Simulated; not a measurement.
Reactions of C2H9AlGe, SMILES `[CH3][AlH][CH2][GeH3]`.

Isolated molecules relaxed with PBE0-D4/def2-TZVP; ΔE leaves out vibrations. CCSD(T)/CBS adds triple-zeta CCSD(T) − MP2 to the extrapolated MP2 energy (def2 sets, frozen cores). This one scheme is used for every species. Functionals use def2-TZVPP. Open shells (•) are unrestricted, without spin–orbit coupling. For Br, Ga, Ge, Se outer-core shells are correlated without core-valence functions, which leaves a few kJ/mol of doubt a bond. Scalar relativity is left out up to krypton. One conformer a species, not always the lowest. Close contacts that the SMILES don't draw, and that count in the energies: H···Al 1.94 Å in `B[Se][AlH][CH3]`; S···Al 2.56 Å in `[CH3][AlH][O]CS`.

```json
{"reaction": "`[CH3][AlH][CH2][GeH3]` + `NC#CO` → `NC#C[O][GeH3]` + `[CH3][AlH][CH3]`", "ωB97X-V (kJ/mol)": "-37", "CCSD(T)/CBS(def2) (kJ/mol)": "-31"}
{"reaction": "`[CH3][AlH][CH2][GeH3]` → `[CH2][AlH][CH3]`• + `[GeH3]`•", "ωB97X-V (kJ/mol)": "335", "CCSD(T)/CBS(def2) (kJ/mol)": "341"}
{"reaction": "`[CH3][AlH][CH2][GeH3]` + `ClCBr` → `Cl[CH]([GeH3])Br` + `[CH3][AlH][CH3]`", "ωB97X-V (kJ/mol)": "16", "CCSD(T)/CBS(def2) (kJ/mol)": "15"}
{"reaction": "`[CH3][AlH][CH2][GeH3]` + `[SiH3][GaH][SH]` → `[CH3][Ga]([SiH3])[SH]` + `[AlH2][CH2][GeH3]`", "ωB97X-V (kJ/mol)": "10", "CCSD(T)/CBS(def2) (kJ/mol)": "7"}
{"reaction": "`[CH3][AlH][CH2][GeH3]` + `B[SeH]` → `B[Se][AlH][CH3]` + `[CH3][GeH3]`", "ωB97X-V (kJ/mol)": "-114", "CCSD(T)/CBS(def2) (kJ/mol)": "-121"}
{"reaction": "`[CH3][AlH][CH2][GeH3]` + H₂S → `S[CH2][GeH3]` + `[CH3][AlH2]`", "ωB97X-V (kJ/mol)": "67", "CCSD(T)/CBS(def2) (kJ/mol)": "72"}
{"reaction": "`[CH3][AlH][CH2][GeH3]` + `C[SeH]` → `[CH3][AlH][Se]C` + `[CH3][GeH3]`", "ωB97X-V (kJ/mol)": "-113", "CCSD(T)/CBS(def2) (kJ/mol)": "-116"}
{"reaction": "`[CH3][AlH][CH2][GeH3]` + H–F → `[CH3][AlH][CH2]F` + GeH₄", "ωB97X-V (kJ/mol)": "101", "CCSD(T)/CBS(def2) (kJ/mol)": "123"}
{"reaction": "`[CH3][AlH][CH2][GeH3]` + `OCS` → `[CH3][AlH][O]CS` + `[CH3][GeH3]`", "ωB97X-V (kJ/mol)": "-160", "CCSD(T)/CBS(def2) (kJ/mol)": "-157"}
{"reaction": "`[CH3][AlH][CH2][GeH3]` + `CO[Si](O)(O)O` → `CCO[Si](O)(O)O` + `[AlH2][CH2][GeH3]`", "ωB97X-V (kJ/mol)": "20", "CCSD(T)/CBS(def2) (kJ/mol)": "24"}
```

Largest T1 diagnostic: 0.014, for `B[Se][AlH][CH3]`.

Wall-clock times of runs on species here (2 to 15 atoms): PBE0-D4/def2-TZVPP single point (26 runs), 0.15 to 7.5 s each on 2 to 4 threads, plus one NVIDIA H100 GPU for one of the runs; wB97X-V/def2-TZVPP single point (26 runs), 0.4 to 17 s each on 2 to 4 threads, plus one NVIDIA H100 GPU for one of the runs; CCSD(T)/def2-TZVPP single point (26 runs), 0.25 s to 6 min each on 2 to 4 threads, plus one NVIDIA H100 GPU for one of the runs; PBE0-D4/def2-TZVP vibrational analysis (21 runs), 1.2 s to 3.3 min each on 2 to 4 threads. They ran on various AMD EPYC, Arm Neoverse and Intel Xeon processors (where recorded). Some hosts and some GPUs were shared, and the program was a development build.
